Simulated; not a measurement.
Candidate structures and what became of them. SnCl3(CH3). Multiplicity 1 throughout.

Calculation: B3LYP (VWN5)-D3(BJ)/def2-TZVP with def2 ECPs, restricted.

```csv
,start,first stationary point,final structure,point group,ΔE (kcal/mol)
A,"square planar, trans C/Cl, Cl/Cl",minimum,"same bonds, tetrahedral",C3v,0.0
B,"trigonal monopyramidal, Cl at the apex",minimum,"same bonds, tetrahedral",C3v,0.0
C,square pyramidal with the centre at the apex,"first-order saddle (C3v; tetrahedral; against the end: another conformation, Cl–Sn–C–H torsions 0/120° against 60°)","same bonds, tetrahedral",C3v,0.0
D,square pyramidal with the centre at the apex,"first-order saddle (C3v; tetrahedral; against the end: another conformation, Cl–Sn–C–H torsions 0/120° against 60°)","same bonds, tetrahedral",C3v,0.0
E,"seesaw, trans C/Cl",minimum,"same bonds, tetrahedral",C3v,0.0
```

A symmetric start tends to keep its symmetry and may stop on a saddle point; such points were followed down their imaginary modes. ΔE is the electronic energy of the final structure above the lowest one found. Bonds are judged by distance (1.2 times the sum of covalent radii, 1.32 for bridging hydrogen, 1.5 where pieces are held stiffly; atoms across a flat four-ring of two O, N, S or halogen bridges, and doubly bridged s-block atoms, are not joined). These are local relaxations, not a global search.
